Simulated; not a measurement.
Reactions of `C1N[SiH2]1`.

Computed with an electronic-structure code on PBE0-D4/def2-TZVP structures; ΔE is electronic, products minus reactants. CCSD(T)/CBS is the MP2 limit (def2-TZVPP, def2-QZVPP) plus CCSD(T) − MP2 in def2-TZVPP, frozen cores. This one scheme is used for every species, atoms too. No spin–orbit coupling; open shells (•) take unrestricted orbitals. Spin–orbit coupling would lower the free atoms: a little for C, Si. For Se outer-core shells are correlated without core-valence functions, so the limit isn't a true one: a few kJ/mol of doubt a bond, and 10 to 20 or more in all where bonds break to atoms. Scalar relativity is left out up to krypton. Each species was taken in one conformer, which may not be the lowest.

Order these by ΔE at CCSD(T)/CBS, lowest first. (Best estimate.)
A. `C1N[SiH2]1` + `C[Se]B(F)Cl` → `Cl[SiH]1CN1` + `C[Se]BF`
B. `C1N[SiH2]1` + `NB(Cl)CF` → `F[SiH]1CN1` + `CB(N)Cl`
C. `C1N[SiH2]1` → C• + 5 H• + N• + Si•
D. `C1N[SiH2]1` + `BNCCN` → `BN[SiH]1CN1` + `CCN`
E. `C1N[SiH2]1` + `CCCCCCCCCCCC` → `C[SiH]1CN1` + `CCCCCCCCCCC`
F. `C1N[SiH2]1` → `N=C[SiH3]`
G. `C1N[SiH2]1` + `CCCCCCCS` → `SC[SiH]1CN1` + `CCCCCC`

B (-254.3 kJ/mol), D (-113.8 kJ/mol), E (-50.0 kJ/mol), G (-40.8 kJ/mol), A (-16.6 kJ/mol), F (-4.9 kJ/mol), C (+2698.2 kJ/mol).

Largest T1 diagnostic: 0.013, for `BN[SiH]1CN1`.

Wall-clock times of runs on species here (8 to 38 atoms): PBE0-D4/def2-TZVPP single point (17 runs), 1.2 to 22 s each on 2 to 11 threads, plus one NVIDIA H100 GPU for 4 of the runs; PBE0-D4/def2-TZVP vibrational analysis (10 runs), 47 s to 2.9 min each on 2 to 4 threads. They ran on various AMD EPYC, Arm Neoverse and Intel Xeon processors (where recorded). Some hosts and some GPUs were shared, and the program was a development build.
